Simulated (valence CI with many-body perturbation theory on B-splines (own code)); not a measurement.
## E1 line list for Rn⁵²⁺

Method: configuration interaction combined with many-body perturbation theory (CI+MBPT): six valence electrons over a frozen Dirac-Fock core [Ar] 3d10, radial functions for each j: 9 s, 9 p, 8 d, 6 f, 3 g, 1 h, with the one-electron correlation potential Σ1, the two-electron term Σ2, the three-electron term Σ3, Breit, model QED; selected CI, second order for the rest, scaled by the run's own slope (own B-spline code, finite nucleus).

The last digits are not significant, and no measured levels were compared; by estimate large intervals hold to a few tenths of a per cent, small ones and those within an open d or f shell to about a per cent. Among the levels kept, up to 570 cm⁻¹ of a level comes from second order outside the variational space, and about a tenth of that is noise between levels of different J, which matters for small intervals.

Lines 51 to 100 of 145 in falling wavelength, among levels below 473.68 eV, chosen from the strongest by gf and those to the six lowest levels. Wavelengths and rates use the calculated energies. Electric multipoles are in the length gauge with retardation, E1 and E2 with the static RPA response of the core. Weak lines are less certain than strong ones. Lines between different terms over intervals too small for the method are left out, as are lines whose strength nearly cancels. The highest levels of a list are the least certain.

Levels are named by their leading jj configuration (3d3/2^4 stands for four electrons in 3d with j = 3/2), which in mixed levels can hold well under half, so a name can repeat and another be missing. Letters in brackets count levels of one name in rising energy.

| λ vac (Å) | Upper | Lower | A (s⁻¹) | S (a.u.) with core polarisation | S without |
| --- | --- | --- | --- | --- | --- |
| 183.3 | (4s^2 4p3/2^4) J=0 | (4s 4p1/2^2 4p3/2^3) J=1 | 7.51e+07 | 2.28e-04 | 2.40e-04 |
| 135.7 | (4s^2 4p1/2^2 4d3/2 4d5/2) J=2 | (4s 4p1/2^2 4p3/2^3) J=1 | 1.42e+06 | 8.77e-06 | 9.14e-06 |
| 131.4 | (4s^2 4p1/2^2 4d3/2 4d5/2) J=1 | (4s 4p1/2^2 4p3/2^3) J=1 | 2.32e+06 | 7.80e-06 | 8.22e-06 |
| 121.8 | (4s^2 4p1/2^2 4d3/2 4d5/2) J=3 | (4s 4p1/2^2 4p3/2^3) J=2 | 1.66e+06 | 1.03e-05 | 1.07e-05 |
| 113.0 | (4s^2 4p1/2^2 4d3/2 4d5/2) J=1 | (4s 4p1/2^2 4p3/2^3) J=2 | 1.93e+07 | 4.12e-05 | 4.33e-05 |
| 98.65 | (4s^2 4p1/2^2 4p3/2 4f5/2) J=3 | (4s 4p1/2^2 4p3/2^3) J=2 | 4.37e+07 | 1.45e-04 | 1.52e-04 |
| 94.80 | (4s 4p1/2^2 4p3/2^3) J=2 | (4s^2 4p1/2 4p3/2^3) J=2 | 1.68e+10 | 3.54e-02 | 3.74e-02 |
| 93.79 | (4s^2 4p1/2^2 4d3/2^2) J=2 | (4s^2 4p1/2^2 4p3/2 4d5/2) J=1 | 8.77e+07 | 1.78e-04 | 1.85e-04 |
| 91.03 | (4s 4p1/2^2 4p3/2^3) J=2 | (4s^2 4p1/2 4p3/2^3) J=1 | 2.17e+10 | 4.03e-02 | 4.26e-02 |
| 90.46 | (4s^2 4p1/2^2 4d3/2^2) J=2 | (4s^2 4p1/2^2 4p3/2 4d5/2) J=3 | 2.03e+08 | 3.72e-04 | 3.90e-04 |
| 86.36 | (4s^2 4p1/2^2 4d3/2^2) J=0 | (4s^2 4p1/2^2 4p3/2 4d5/2) J=1 | 6.79e+07 | 2.16e-05 | 2.24e-05 |
| 84.80 | (4s 4p1/2^2 4p3/2^3) J=1 | (4s^2 4p1/2 4p3/2^3) J=2 | 5.36e+10 | 4.84e-02 | 5.11e-02 |
| 82.56 | (4s^2 4p1/2^2 4d3/2^2) J=2 | (4s^2 4p1/2^2 4p3/2 4d5/2) J=2 | 5.41e+07 | 7.51e-05 | 7.93e-05 |
| 81.77 | (4s 4p1/2^2 4p3/2^3) J=1 | (4s^2 4p1/2 4p3/2^3) J=1 | 1.18e+10 | 9.51e-03 | 1.01e-02 |
| 66.65 | (4s^2 4p1/2 4p3/2^2 4d3/2) J=2 [a] | (4s^2 4p1/2 4p3/2^3) J=2 | 5.15e+09 | 3.77e-03 | 3.95e-03 |
| 66.63 | (4s^2 4p1/2 4p3/2^2 4d3/2) J=1 [a] | (4s^2 4p1/2 4p3/2^3) J=2 | 1.77e+10 | 7.76e-03 | 8.14e-03 |
| 66.44 | (4s^2 4p1/2^2 4d3/2 4d5/2) J=3 | (4s^2 4p1/2^2 4p3/2 4d5/2) J=3 | 6.92e+09 | 7.01e-03 | 7.35e-03 |
| 66.39 | (4s^2 4p1/2^2 4d3/2 4d5/2) J=2 | (4s^2 4p1/2^2 4p3/2 4d5/2) J=1 | 9.12e+09 | 6.59e-03 | 6.91e-03 |
| 65.36 | (4s^2 4p1/2^2 4d3/2 4d5/2) J=1 | (4s^2 4p1/2^2 4p3/2 4d5/2) J=1 | 5.52e+09 | 2.28e-03 | 2.39e-03 |
| 65.15 | (4s^2 4p1/2^2 4d3/2 4d5/2) J=4 | (4s^2 4p1/2^2 4p3/2 4d5/2) J=3 | 4.05e+09 | 4.97e-03 | 5.23e-03 |
| 65.09 | (4s^2 4p1/2^2 4p3/2 4d3/2) J=1 | (4s^2 4p1/2^2 4p3/2^2) J=0 | 1.23e+10 | 5.04e-03 | 5.28e-03 |
| 64.97 | (4s^2 4p1/2 4p3/2^2 4d3/2) J=3 [a] | (4s^2 4p1/2 4p3/2^3) J=2 | 5.70e+09 | 5.40e-03 | 5.67e-03 |
| 64.77 | (4s^2 4p1/2 4p3/2^2 4d3/2) J=2 [a] | (4s^2 4p1/2 4p3/2^3) J=1 | 1.16e+09 | 7.76e-04 | 8.16e-04 |
| 64.74 | (4s^2 4p1/2 4p3/2^2 4d3/2) J=1 [a] | (4s^2 4p1/2 4p3/2^3) J=1 | 5.36e+09 | 2.15e-03 | 2.25e-03 |
| 64.71 | (4s^2 4p1/2^2 4d3/2 4d5/2) J=2 | (4s^2 4p1/2^2 4p3/2 4d5/2) J=3 | 1.13e+10 | 7.58e-03 | 7.94e-03 |
| 64.50 | (4s^2 4p1/2 4p3/2^2 4d3/2) J=0 | (4s^2 4p1/2 4p3/2^3) J=1 | 3.76e+10 | 4.97e-03 | 5.21e-03 |
| 63.31 | (4s^2 4p1/2^2 4d3/2^2) J=2 | (4s^2 4p1/2^2 4p3/2 4d3/2) J=3 | 1.74e+10 | 1.09e-02 | 1.14e-02 |
| 63.13 | (4s^2 4p1/2^2 4d3/2^2) J=2 | (4s^2 4p1/2^2 4p3/2 4d3/2) J=1 | 2.19e+10 | 1.36e-02 | 1.42e-02 |
| 62.91 | (4s^2 4p1/2^2 4p3/2 4d3/2) J=2 | (4s^2 4p1/2^2 4p3/2^2) J=2 | 2.09e+10 | 1.29e-02 | 1.35e-02 |
| 62.07 | (4s^2 4p1/2^2 4d3/2 4d5/2) J=3 | (4s^2 4p1/2^2 4p3/2 4d5/2) J=2 | 1.62e+10 | 1.34e-02 | 1.41e-02 |
| 61.72 | (4s^2 4p1/2^2 4d3/2^2) J=2 | (4s^2 4p1/2^2 4p3/2 4d3/2) J=2 | 2.18e+10 | 1.27e-02 | 1.33e-02 |
| 61.52 | (4s^2 4p1/2^2 4p3/2 4d3/2) J=1 | (4s^2 4p1/2^2 4p3/2^2) J=2 | 3.60e+10 | 1.24e-02 | 1.30e-02 |
| 61.35 | (4s^2 4p1/2^2 4p3/2 4d3/2) J=3 | (4s^2 4p1/2^2 4p3/2^2) J=2 | 3.19e+09 | 2.55e-03 | 2.68e-03 |
| 61.17 | (4s^2 4p1/2 4p3/2^2 4d3/2) J=2 [b] | (4s^2 4p1/2 4p3/2^3) J=2 | 5.47e+09 | 3.09e-03 | 3.25e-03 |
| 60.73 | (4s^2 4p1/2^2 4d3/2 4d5/2) J=3 | (4s^2 4p1/2^2 4p3/2 4d5/2) J=4 | 1.30e+10 | 1.01e-02 | 1.05e-02 |
| 60.56 | (4s^2 4p1/2^2 4d3/2 4d5/2) J=2 | (4s^2 4p1/2^2 4p3/2 4d5/2) J=2 | 4.27e+08 | 2.34e-04 | 2.46e-04 |
| 59.70 | (4s^2 4p1/2^2 4d3/2 4d5/2) J=1 | (4s^2 4p1/2^2 4p3/2 4d5/2) J=2 | 2.52e+10 | 7.94e-03 | 8.32e-03 |
| 59.67 | (4s^2 4p1/2^2 4d3/2^2) J=0 | (4s^2 4p1/2^2 4p3/2 4d3/2) J=1 | 8.06e+10 | 8.45e-03 | 8.85e-03 |
| 59.65 | (4s^2 4p1/2^2 4d3/2 4d5/2) J=4 | (4s^2 4p1/2^2 4p3/2 4d5/2) J=4 | 3.52e+10 | 3.32e-02 | 3.48e-02 |
| 59.58 | (4s^2 4p1/2 4p3/2^2 4d3/2) J=2 [b] | (4s^2 4p1/2 4p3/2^3) J=1 | 9.09e+08 | 4.74e-04 | 4.96e-04 |
| 58.90 | (4s^2 4p1/2^2 4p3/2 4f5/2) J=3 | (4s^2 4p1/2^2 4p3/2 4d5/2) J=3 | 8.49e+09 | 6.00e-03 | 6.27e-03 |
| 58.15 | (4s^2 4p1/2 4p3/2^2 4d3/2) J=3 [b] | (4s^2 4p1/2 4p3/2^3) J=2 | 6.40e+08 | 4.35e-04 | 4.58e-04 |
| 57.72 | (4s^2 4p1/2 4p3/2^2 4d3/2) J=2 [c] | (4s^2 4p1/2 4p3/2^3) J=2 | 1.36e+09 | 6.43e-04 | 6.82e-04 |
| 57.28 | (4s^2 4p1/2 4p3/2^2 4d3/2) J=1 [b] | (4s^2 4p1/2 4p3/2^3) J=2 | 6.97e+09 | 1.94e-03 | 2.01e-03 |
| 56.30 | (4s^2 4p1/2 4p3/2^2 4d3/2) J=2 [c] | (4s^2 4p1/2 4p3/2^3) J=1 | 1.96e+07 | 8.64e-06 | 8.43e-06 |
| 55.88 | (4s^2 4p1/2 4p3/2^2 4d3/2) J=1 [b] | (4s^2 4p1/2 4p3/2^3) J=1 | 2.06e+09 | 5.33e-04 | 5.64e-04 |
| 55.44 | (4s^2 4p1/2^2 4p3/2 4f5/2) J=3 | (4s^2 4p1/2^2 4p3/2 4d5/2) J=2 | 1.68e+09 | 9.88e-04 | 1.02e-03 |
| 54.99 | (4s^2 4p1/2 4p3/2^2 4d3/2) J=1 [c] | (4s^2 4p1/2 4p3/2^3) J=2 | 2.05e+08 | 5.05e-05 | 5.50e-05 |
| 54.56 | (4s^2 4p3/2^4) J=0 | (4s^2 4p1/2^2 4p3/2 4d3/2) J=1 | 7.40e+07 | 5.94e-06 | 6.23e-06 |
| 54.37 | (4s^2 4p1/2^2 4p3/2 4f5/2) J=3 | (4s^2 4p1/2^2 4p3/2 4d5/2) J=4 | 2.38e+08 | 1.32e-04 | 1.37e-04 |

Cost: the run behind this took 13 min of wall time on one thread of Intel Xeon at 2.3 GHz. The host was shared with other jobs.
